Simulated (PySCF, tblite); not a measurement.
Isomers of C4H15NP2Si, one GFN2-xTB conformer each. Single-point energies are computed at PBE0/pcSseg-1 (PySCF, gas phase, no added dispersion term), electronic only.

Question: Rank them by PBE0/pcSseg-1 energy, lowest first (kJ/mol).
A. `[CH3:1][CH2:2][CH2:3][N:4]([CH3:5])[SiH:6]([PH2:7])[PH2:8]` with C1–C2–C3–N4 -177°, C2–C3–N4–C5 -76°, C3–N4–Si6–P7 159°, N4–Si6–P7–H 102° and -166°, N4–Si6–P8–H 67° and 160°
B. `[CH3:1][CH:2]([CH3:3])[N:4]([CH3:5])[SiH:6]([PH2:7])[PH2:8]` with C1–C2–N4–C5 -144°, C2–N4–Si6–P7 160°, N4–Si6–P7–H 58° and -36°, N4–Si6–P8–H -121° and 147°

Answer: A (0.0), B (8.6).

Neighbours about 10 kJ/mol apart or less (CCCN(C)[SiH](P)P and CC(C)N(C)[SiH](P)P) can change places with a better method, another conformer or zero-point energy. GFN2-xTB itself gives, in the same order: 0.0, 3.6. Both levels put the same isomer lowest.

Question: Which frontier levels, dipoles and rotational constants go with these structures?

Answer: 
```tsv
SMILES	HOMO (eV, PBE0/pcSseg-1)	LUMO (eV)	dipole (D)	A, B, C (MHz)
CCCN(C)[SiH](P)P	-6.36	0.04	1.04	1544, 705.3, 520.7
CC(C)N(C)[SiH](P)P	-6.25	0.17	2.01	1397, 883.9, 642.7
```

Question: What happens when harmonic zero-point energies from GFN2-xTB frequencies are added?

Answer: 
```tsv
SMILES	ZPE (kJ/mol)	electronic (kJ/mol)	with ZPE (kJ/mol)
CCCN(C)[SiH](P)P	475.7	0.0	0.0
CC(C)N(C)[SiH](P)P	475.2	8.6	8.1
```

The zero-point energies span 0.5 kJ/mol. The order is unchanged.

Wall times with 23 atoms in the input: PBE0/pcSseg-1 NMR shielding in PySCF (2 runs), 53 to 55 s each. They ran on one thread of Arm Neoverse V2. The hosts were shared, so the times are rough.
